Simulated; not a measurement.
Results of a calculation; reference values are marked as such.
Lr43+, 60 electrons, occupied as [Kr] 4d10 4f14. Level of theory: scalar-relativistic Kohn-Sham, LDA (Slater exchange, VWN5 correlation), spin-polarised, spherical densities, finite nucleus; Fermi nuclear charge, rms radius 5.95 fm (estimated from 0.836 A^(1/3) + 0.57 fm) (a radial shooting solver on a logarithmic mesh with Libxc functionals). Some entries of the table are withheld. Estimate them.

orbital  occ.  eigenvalue (eV)  r(max) (bohr)
1s          2        -155267.9       0.006499
2s          2              (1)        0.04017
2p          6        -25431.33            (2)
3s          2              (3)         0.1147
3p          6        -7724.661            (4)
3d         10              (5)        0.09891
4s          2        -3624.566         0.2526
4p          6        -3063.849         0.2749
4d         10        -2596.059         0.2758
4f         14        -2141.568         0.2319
5s          0        -1853.395         0.4872
5p          0        -1633.520         0.5331

Answer. 
(1) 2s eigenvalue (eV): -31668.72
(2) 2p r(max) (bohr): 0.03566
(3) 3s eigenvalue (eV): -9416.873
(4) 3p r(max) (bohr): 0.1204
(5) 3d eigenvalue (eV): -6512.694

The calculation behind this took 0.28 s of wall time on one thread (processor not recorded).
